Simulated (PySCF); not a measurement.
Compound: C5H10F2OSi.
Cartesian coordinates in Å at the PBE0-D3(BJ)/def2-SVP level; atoms count from 1:
```xyz
19
C5H10F2OSi angstrom
C      1.7909    0.1947   -1.0450
C      1.1941    0.4033    0.3383
C      0.6695   -0.8866    0.9792
Si    -0.9485   -1.4441    0.1962
C     -1.8840    0.2173    0.2460
F     -2.1917    0.4671    1.5761
C     -0.9886    1.3555   -0.2379
F     -0.8700    1.1842   -1.6060
O      0.2319    1.4654    0.3612
H      2.6837   -0.4439   -0.9685
H      2.0900    1.1615   -1.4736
H      1.0855   -0.2789   -1.7414
H      1.9870    0.8072    0.9867
H      1.4515   -1.6611    0.9508
H      0.4427   -0.6921    2.0408
H     -1.6665   -2.4575    1.0210
H     -0.8019   -1.9484   -1.2005
H     -2.8135    0.2447   -0.3458
H     -1.4874    2.3234   -0.0603
```

Level: PBE0/pcSseg-1 in PySCF, non-relativistic, on one gas-phase PBE0-D3(BJ)/def2-SVP geometry that isn't relaxed in the solvent. The solvent is an IEF-PCM continuum (Bondi radii, 1.10 Å for H, scaled by 1.2). Specific hydrogen bonds and non-electrostatic terms are outside this model.

```
run  E − E(gas) (kJ/mol)  HOMO (eV)  HOMO–LUMO gap (eV)  dipole (D)
gas                 0.00      -8.07                8.82        1.62
  P               -16.07      -8.02                8.98        1.98
  Q               -19.22      -8.02                9.01        2.06
```

The runs were made in methanol and tetrahydrofuran. Which run belongs to which solvent?

P = tetrahydrofuran, Q = methanol. The dielectric constants are 7.426 (tetrahydrofuran), 32.61 (methanol), and the energy falls further as ε rises. In this model the ground state sees the solvent through ε alone.

How constant is the ratio of the lowering to (ε − 1)/(2ε + 1)?

| solvent | (ε − 1)/(2ε + 1) | E − E(gas) (kJ/mol) | ratio (kJ/mol) | polarisation term (kJ/mol) |
| --- | --- | --- | --- | --- |
| tetrahydrofuran | 0.405 | -16.07 | -39.7 | -17.57 |
| methanol | 0.477 | -19.22 | -40.3 | -21.43 |

The ratio changes by +1.5 % in size from tetrahydrofuran to methanol. The polarisation term is half the interaction of the solute with the induced surface charges.

On one thread of an Intel Xeon 6975P-C (shared host), this took 32 s wall and 1.2 GiB of memory at its peak. This is the whole shielding run at PBE0/pcSseg-1 in methanol, SCF included.
